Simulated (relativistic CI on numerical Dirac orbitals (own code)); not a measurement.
**Line list: Forbidden lines, Ts56+**

Computed by Dirac-Coulomb-Breit CI, orbitals from a KLI potential per configuration, model QED, unscaled Slater integrals (own radial code, finite nucleus).

CI space (outside the closed core [Kr]): 4d10 4f14 5s, 4d10 4f14 5p, 4d10 4f13 5s2, 4d10 4f14 5d, 4d10 4f14 5f, 4d10 4f14 5g, 4d10 4f13 5s 5p, 4d9 4f14 5s2, 4d10 4f14 6s, 4d10 4f13 5s 5d, 4d10 4f14 6p, 4d9 4f14 5s 5p, 4d10 4f13 5s 5f, 4d10 4f14 6d, 4d10 4f13 5s 6s, 4d10 4f13 5s 5g. Double excitations out of closed p, d and f shells are left out; levels of such configurations are missing from the list, as are those of other unlisted configurations, and high levels can miss mixing partners.

```csv
λ vac (nm),Lower,Upper,Type,A (s⁻¹),gf,Branching (%)
1.3271,4d10 4f14 5s 2S_1/2 [1],4d10 4f13 5s 5p 2D_3/2 [17],E2,1.72e+09,1.82e-04,78.9
2.0739,4d10 4f14 5s 2S_1/2 [1],4d10 4f13 5s 5p 4G_5/2 [10],E2,4.54e+07,1.76e-05,3.3
2.8250,4d10 4f14 5s 2S_1/2 [1],4d10 4f13 5s2 2F°_7/2 [3],E3,1.76e+03,1.69e-09,100.0
3.2211,4d10 4f13 5s 5p 4D_7/2 [6],4d10 4f13 5s 5p 2D_3/2 [17],E2,5.96e+07,3.71e-05,2.7
3.2420,4d10 4f13 5s 5p 4D_7/2 [6],4d10 4f13 5s 5p 4G_11/2 [16],E2,9.52e+07,1.80e-04,24.4
3.2588,4d10 4f13 5s 5p 4G_5/2 [10],4d10 4f13 5s 5p 4D_1/2 [24],E2,1.11e+08,3.54e-05,28.5
3.3018,4d10 4f13 5s 5p 2G_7/2 [8],4d10 4f13 5s 5p 2D_3/2 [17],E2,1.16e+08,7.56e-05,5.3
3.3030,4d10 4f13 5s 5p 2D_5/2 [9],4d10 4f13 5s 5p 2D_3/2 [17],M1,2.02e+08,1.32e-04,9.3
3.3203,4d10 4f13 5s 5p 2G_9/2 [7],4d10 4f13 5s 5p 4G_11/2 [16],E2,5.11e+07,1.01e-04,13.1
3.3203,4d10 4f13 5s 5p 2G_9/2 [7],4d10 4f13 5s 5p 4G_11/2 [16],M1,2.01e+08,3.99e-04,51.5
3.3238,4d10 4f13 5s 5p 2G_7/2 [8],4d10 4f13 5s 5p 4G_11/2 [16],E2,4.23e+07,8.41e-05,10.8
3.3457,4d10 4f13 5s 5p 2F_5/2 [12],4d10 4f13 5s 5p 4D_1/2 [24],E2,6.91e+07,2.32e-05,17.7
3.3479,4d10 4f13 5s 5p 4F_3/2 [13],4d10 4f13 5s 5p 4D_1/2 [24],M1,2.00e+08,6.72e-05,51.3
25.726,4d10 4f13 5s2 2F°_7/2 [3],4d10 4f13 5s2 2F°_5/2 [4],M1,8.94e+05,5.32e-05,99.6
```

Terms are leading LS components. Brackets give the number of a level in order of energy, since labels repeat. The list gives strong lines, with weight on those to low levels. Levels whose partners in the same complex of configurations lie outside the list can be far off, and so can their lines. Rates are taken at the computed energies, electric ones in the length gauge.

At this charge energies of transitions that change n are usually good to better than 1 %, and those within a shell (Δn = 0) to a few per cent.

LS names give the leading component of a level, which can be under half, so a name can repeat, a term be missing and a line seem to break the LS rules.

The run behind this took 1.2 s on one thread of Arm Neoverse V1. The host was shared with other jobs.
